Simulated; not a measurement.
Reactions of `C[O][AlH][Cl]`.

Calculated with an electronic-structure code (gas phase, PBE0-D4/def2-TZVP geometries, no zero-point term in ΔE). CCSD(T)/CBS is the MP2 limit (def2-TZVPP, def2-QZVPP) plus CCSD(T) − MP2 in def2-TZVPP, frozen cores. This one scheme is used for every species. DFT in def2-TZVPP. B3LYP here is the variant with VWN-RPA as its local correlation; programs differ in this. No spin–orbit coupling; open shells (•) take unrestricted orbitals. For Br outer-core shells are correlated without core-valence functions, which leaves a few kJ/mol of doubt a bond. Scalar relativity is left out up to krypton. One conformer a species, not always the lowest. Close contacts that the SMILES don't draw, and that count in the energies: S···B 2.15 Å in `CBCS`.

```
                                                                reaction  r2SCAN-D4 (kJ/mol)  B3LYP-D4 (kJ/mol)  CCSD/CBS(def2) (kJ/mol)  ωB97X-V (kJ/mol)
                             `C[O][AlH][Cl]` + H₂ → `[AlH2][Cl]` + CH₃OH                 129                126                      120               120
                  `C[O][AlH][Cl]` + `N=C=O` → `O=C=[N][AlH][Cl]` + CH₃OH                  -2                 -2                       -7                -4
              `C[O][AlH][Cl]` + `F[C](F)F`• → `C[O][Al][Cl]`• + `FC(F)F`                 -93                -95                     -100               -90
                    `C[O][AlH][Cl]` + `CBCS` → `CBCSC` + `[OH][AlH][Cl]`                 -35                -37                      -46               -40
`C[O][AlH][Cl]` + `[SiH3]N[SiH3]` → `[SiH3][N]([SiH3])[AlH][Cl]` + CH₃OH                  34                 37                       34                36
 `C[O][AlH][Cl]` + `C[O][AlH][O]C` → `C[O][Al]([Cl])[O]C` + `C[O][AlH2]`                  11                 13                       10                11
                     `C[O][AlH][Cl]` + CH₃NH₂ → `C[NH][AlH][Cl]` + CH₃OH                  43                 44                       42                43
     `C[O][AlH][Cl]` + `[F][AlH][SH]` → `C[S][AlH][F]` + `[OH][AlH][Cl]`                 -37                -33                      -38               -33
                           `C[O][AlH][Cl]` + HBr → `C[O][AlH][Br]` + HCl                   1                  2                       -1                 1
                           `C[O][AlH][Cl]` + H₂S → `C[O][AlH][SH]` + HCl                  54                 55                       56                56
```

(1) Give the CCSD(T)/CBS values in the same order. (An estimate is asked.)

Largest T1 diagnostic: 0.018, for `N=C=O`.

Answers

(1) The calculation gave: 124, -6, -102, -42, 31, 11, 41, -40, -1, 54 kJ/mol.

Wall-clock times of runs on species here (2 to 14 atoms): PBE0-D4/def2-TZVPP single point (26 runs), 0.05 to 9.5 s each on 2 to 4 threads, plus one NVIDIA H100 GPU for 2 of the runs; wB97X-V/def2-TZVPP single point (26 runs), 0.15 to 18 s each on 2 to 4 threads, plus one NVIDIA H100 GPU for 2 of the runs; CCSD(T)/def2-QZVPP single point (12 runs), 0.15 s to 4.3 min each on 2 to 4 threads, plus one NVIDIA H100 GPU for 2 of the runs; PBE0-D4/def2-TZVP vibrational analysis (25 runs), 0.15 s to 4.2 min each on 2 to 4 threads, plus one NVIDIA H100 GPU for one of the runs. They ran on various AMD EPYC and Arm Neoverse processors (where recorded). Some hosts and some GPUs were shared with other jobs. The program was a development build.
